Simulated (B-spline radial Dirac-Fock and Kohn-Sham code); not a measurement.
Satellites and hypersatellites of the K lines of At

System: the At atom, [Xe] 4f14 5d10 6s2 6p5.

Calculated with a radial finite-basis atomic code, using ΔSCF Dirac-Fock with Breit, self-energy and vacuum polarisation, finite nucleus, configuration average. Each two-hole energy is an average over J within one jj subconfiguration, not an observable level; in light atoms, where LS coupling holds, the j-resolved values are not observed lines, and for a K spectator the Kα1 hypersatellite is nearly forbidden. Correlation energy is missing from these numbers.

Lines without a spectator: Kα2 (K-L2) 78942.2 eV, Kα1 (K-L3) 81512.1 eV, Kβ3 (K-M2) 91718.0 eV, Kβ1 (K-M3) 92303.1 eV. Shifts in eV with one spectator hole (a dash: not computed, or left out as unreliable):

```csv
spectator hole,Kα2,Kα1,Kβ3,Kβ1
K (1s),+1221.7,+1348.4,+1591.7,+1621.8
L2 (2p1/2),+165.3,+232.6,–,+417.2
L3 (2p3/2),+105.9,+123.5,+282.0,–
M2 (3p1/2),–,+38.7,+68.8,+82.2
M3 (3p3/2),+17.15,–,+52.0,+53.9
M4 (3d3/2),+5.23,+2.17,–,–
M5 (3d5/2),-0.88,+4.13,–,–
```
